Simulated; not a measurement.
Values are calculated unless marked as measured or tabulated.
In IV, configuration [Kr] 4d10.

Level of theory: scalar-relativistic Kohn-Sham, PBEsol, spin-polarised, spherical densities, point nucleus (a radial shooting solver on a logarithmic mesh with Libxc functionals).

Energy parts (hartree):
part                        energy
total                  -5877.01506
kinetic                 6125.33107
electron-nucleus      -14163.28666
Hartree                 2317.01437
exchange-correlation    -156.07384

Orbitals (lengths in bohr, moments of r in powers of bohr; <r^-3> diverges for s and p1/2; r(max) is where P^2 peaks):
| orbital | occ. | eigenvalue (hartree) | <r^-3> | <1/r> | r(max) |
|---|---|---|---|---|---|
| 1s | 2 | -1020.510 | - | 51.84 | 0.01923 |
| 2s | 2 | -153.7334 | - | 11.81 | 0.1087 |
| 2p | 6 | -138.1199 | 4371 | 11.38 | 0.08693 |
| 3s | 2 | -30.04600 | - | 4.179 | 0.3157 |
| 3p | 6 | -24.93358 | 800.1 | 3.980 | 0.3090 |
| 3d | 10 | -16.99025 | 109.9 | 3.753 | 0.2581 |
| 4s | 2 | -5.48125 | - | 1.634 | 0.7696 |
| 4p | 6 | -3.95632 | 140.6 | 1.479 | 0.8159 |
| 4d | 10 | -1.75924 | 12.75 | 1.158 | 0.9297 |
| 5s | 0 | -1.21047 | - | 0.5833 | 1.974 |
| 5p | 0 | -0.89941 | 15.99 | 0.4910 | 2.309 |

The highest occupied level is 4d at -47.871 eV. Summed over all electrons, <r^2> = 25.61 bohr^2, which gives a Langevin (diamagnetic) susceptibility term of -20.3 x 10^-6 cm^3/mol. For comparison, the ionisation energy in NIST's Atomic Spectra Database is 55.45 eV (measured). In exact Kohn-Sham theory the highest level is minus the ionisation energy, but local and semilocal functionals leave it too shallow, through self-interaction and a potential that decays too fast; potentials with the right tail come closer.

The run behind this took 0.22 s (wall time) on one thread (processor not recorded).
